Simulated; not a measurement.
Values are calculated unless marked as measured or tabulated.
All-electron atom: neutral bohrium in [Rn] 5f12 6d7 7s2 (not the ground configuration). Level of theory: scalar-relativistic Kohn-Sham, r2SCAN, spin-polarised, spherical densities, finite nucleus; open shells are filled with parallel spins first (spin-orbit coupling, left out, can overturn this in heavy ions); meta-GGA in the generalised Kohn-Sham scheme; Fermi nuclear charge, rms radius 5.97 fm (estimated from 0.836 A^(1/3) + 0.57 fm) (a radial shooting solver on a logarithmic mesh with Libxc functionals).

Normalised radial functions P(r) = r R(r), r in bohr:

r,7s up
0.002251,0.0603
0.0031,0.0636
0.004236,0.0624
0.005787,0.0539
0.007905,0.0355
0.01089,0.0045
0.01487,-0.0352
0.02032,-0.0739
0.02798,-0.0913
0.03823,-0.0611
0.05222,0.0214
0.07135,0.1104
0.09825,0.1072
0.1342,-0.0344
0.1834,-0.1698
0.2505,-0.0706
0.345,0.1917
0.4713,0.1802
0.6439,-0.1753
0.8797,-0.3570
1.211,-0.0226
1.655,0.4821
2.261,0.7100
3.114,0.5750
4.254,0.3012
5.811,0.1000
7.939,0.0194

7s up: eigenvalue -8.621 eV, 6 radial nodes at r = 0.0113, 0.0487, 0.126, 0.273, 0.560, 1.23 bohr, <r> = 2.69 bohr, 90 % of the charge inside 3.94 bohr.

Cost: the calculation behind this took 0.45 s of wall time on one thread (processor not recorded).
